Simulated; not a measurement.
Results at the PBE0-D4/def2-TZVP geometry: zero-point energy (PBE0-D4/def2-TZVP) 130.3 kJ/mol; HOMO–LUMO gap (ωB97M-V/def2-TZVPP) 8.23 eV; HOMO energy (ωB97M-V/def2-TZVPP) -8.14 eV.

Question: Which molecule gave them?
A. `[AlH2][CH]1O[SiH2]1`
B. `NC=O`
C. `C[SiH2][S][GaH2]`
D. `[CH3][Al]1[BH][S]1`

Answer: D. The others give `NC=O`: 120.0, 12.39, -10.04; `[AlH2][CH]1O[SiH2]1`: 130.8, 9.66, -9.47; `C[SiH2][S][GaH2]`: 183.5, 9.75, -9.66.

Wall-clock times of runs on species here: PBE0-D4/def2-TZVP vibrational analysis (4 runs), 7 s to 2.5 min each. They ran on 2 to 4 threads of various AMD EPYC and Arm Neoverse processors, plus one NVIDIA H100 GPU for one of the runs. Shared hosts and GPUs; development build.
